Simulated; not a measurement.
Rn LXXXI, configuration [He] 2s2 2p2. All-electron calculation, scalar-relativistic Kohn-Sham, TASK exchange with Perdew-Wang LDA correlation, spin-polarised, spherical densities, finite nucleus; open shells are filled with parallel spins first (spin-orbit coupling, left out, can overturn this in heavy ions); meta-GGA in the generalised Kohn-Sham scheme; Fermi nuclear charge, rms radius 5.6915 fm. Program: a radial shooting solver on a logarithmic mesh with Libxc functionals.

Local quantities along the radius. ELF = 1/(1 + alpha^2) is the electron localisation function; alpha = (tau - tau_W)/tau_unif compares the Pauli kinetic energy density with that of the uniform gas (summed over spins). tau is taken from the large components.

```
   r/bohr * ELF (the largest magnitude, 1, reaches the edge; | marks zero)
 0.000803 |                                                      *
0.0009887 |                                                      *
 0.001227 |                                                      *
 0.001511 |                                                      *
 0.001875 |                                                      *
 0.002327 |                                                      *
 0.002865 |                                                      *
 0.003556 |                                                      *
 0.004378 |                                                      *
 0.005434 |                                                      *
  0.00669 |                                                      *
 0.008303 |                                                      *
  0.01022 |                                                     *
  0.01269 |                                                   *
  0.01562 |                                          *
  0.01939 |                       *
  0.02387 |            *
  0.02963 |             *
  0.03677 |                          *
  0.04527 |                                         *
  0.05618 |                                               *
  0.06917 |                                                *
  0.08585 |                                              *
   0.1057 |                                     *
   0.1312 |                *
   0.1615 |  *
   0.2005 *
   0.2468 *
```

On this mesh the ELF has minima near r = 0.027 bohr, which separate the shells, and maxima near 0.069 (0.90).

Self-consistent cycle (total energy in hartree, residual of the potential): 1: -12082.31337, 1e+02; 2: -12083.70077, 7e+01; 3: -12084.65483, 8e-01; 4: -12084.71101, 2e-02; 5: -12084.71103, 3e-03; 6: -12084.71098, 5e-04; 7: -12084.71098, 4e-04; 8: -12084.71098, 5e-05; 9: -12084.71098, 3e-05; 10: -12084.71098, 3e-05; 11: -12084.71098, 2e-05; 12: -12084.71098, 7e-06.

Timing: the calculation behind this needed 0.12 s (wall time) on one thread of Arm Neoverse N1. The host was shared, so the time is rough.
